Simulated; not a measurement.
Values are calculated unless marked as measured or tabulated.
Tl3+, 78 electrons, occupied as [Xe] 4f14 5d10.

Level of theory: scalar-relativistic Kohn-Sham, PBEsol, spin-polarised, spherical densities, point nucleus (a radial shooting solver on a logarithmic mesh with Libxc functionals).

Energy parts (hartree):
part                       energy
total                 -20238.4058
kinetic                22801.5304
electron-nucleus      -50402.3412
Hartree                 7734.4722
exchange-correlation    -372.0672

Orbitals (lengths in bohr, moments of r in powers of bohr; <r^-3> diverges for s and p1/2):
orbital  occ.  eigenvalue (hartree)  <r^-3>       <r^4>      <r>   <1/r>
1s          2             -3147.166       -   3.754e-07  0.01631   99.51
2s          2             -561.2417       -  0.00005448  0.06875   23.35
2p          6             -482.8380   28140  0.00004490  0.06236   20.59
3s          2             -134.7804       -    0.001960   0.1776   8.652
3p          6             -112.2214    6497    0.002178   0.1793   7.848
3d         10             -88.86379   795.0    0.001672   0.1625   7.373
4s          2             -30.90912       -     0.04319   0.3917   3.721
4p          6             -23.51548    1587     0.05800   0.4177   3.349
4d         10             -14.85700   171.1     0.07872   0.4399   3.008
5s          2              -5.89581       -       1.071   0.8767   1.552
4f         14              -5.27360   34.17      0.1373   0.4677   2.605
5p          6              -3.87637   286.5       1.947    1.006   1.324
5d         10              -1.62958   19.19       7.226    1.340  0.9741

The highest occupied level is 5d at -44.343 eV. Summed over all electrons, <r^2> = 37.44 bohr^2, which gives a Langevin (diamagnetic) susceptibility term of -29.7 x 10^-6 cm^3/mol.

Timing: the calculation behind this took 0.29 s of wall time on one thread (processor not recorded).
